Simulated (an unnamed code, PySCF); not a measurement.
ammonium with 1 NH3 (H7N2), SMILES N.[NH4+] (of its parts, which are bonded in the computed structure), charge +1, multiplicity 1.

Coordinates come from a PBE0-D3(BJ)/def2-TZVP optimisation. The geometry has at least one imaginary mode, so it is a saddle point at that level.

Vertical ionisation energy (IE) and electron affinity (EA) in eV. Rows of orbital energies are one-electron estimates. Where ΔSCF, EOM or ADC give a negative EA the extra electron is unbound and the value depends on the basis.

```
level                                                                    IE    EA
--------------------------------------------------------------------  -----  ----
−ε(HOMO), −ε(LUMO), ωB97X/def2-TZVPD (PySCF)                          16.90  2.72
−ε(HOMO), −ε(LUMO), PBE/def2-TZVPD (PySCF)                            13.00  5.47
ADC(2)/aug-cc-pVDZ (PySCF)                                            16.51  3.53
ΔSCF, PBE0/def2-TZVPD (unnamed code), final states of multiplicity 2 and 2      …     …
ΔSCF, PBE/def2-TZVPD (unnamed code), final states of multiplicity 2 and 2   17.02  3.59
```

Task: Some entries are withheld; supply them. (An estimate is asked for; the answer gives what the named calculation found.)

Result: 
- ΔSCF, PBE0/def2-TZVPD (unnamed code), final states of multiplicity 2 and 2, IE: 17.11
- ΔSCF, PBE0/def2-TZVPD (unnamed code), final states of multiplicity 2 and 2, EA: 3.41

Task: What vertical singlet–triplet gap does ΔSCF give with PBE0/def2-TZVPD (unnamed code) and with PBE/def2-TZVPD (unnamed code)? (Estimate from the structure and the level; the computed values follow.)

Result: 8.19 and 7.87 eV (triplet above singlet where positive).

Computed lowest 1s main lines (those of the lightest heavy element) from CVS-ADC(2)-x/aug-cc-pVDZ (PySCF, non-relativistic), with pole strengths:
413.4 eV (1.55), 413.4 eV (1.55).

Task: Beyond the first one, list the lowest photoelectron lines from PySCF with ADC(2)/aug-cc-pVDZ with their pole strengths (two spins summed). (The exact figures need the calculation; the answer reports its results.)

Result: 22.35 eV (1.82), 22.35 eV (1.82), 22.43 eV (1.79), 22.63 eV (1.82), 22.63 eV (1.82).
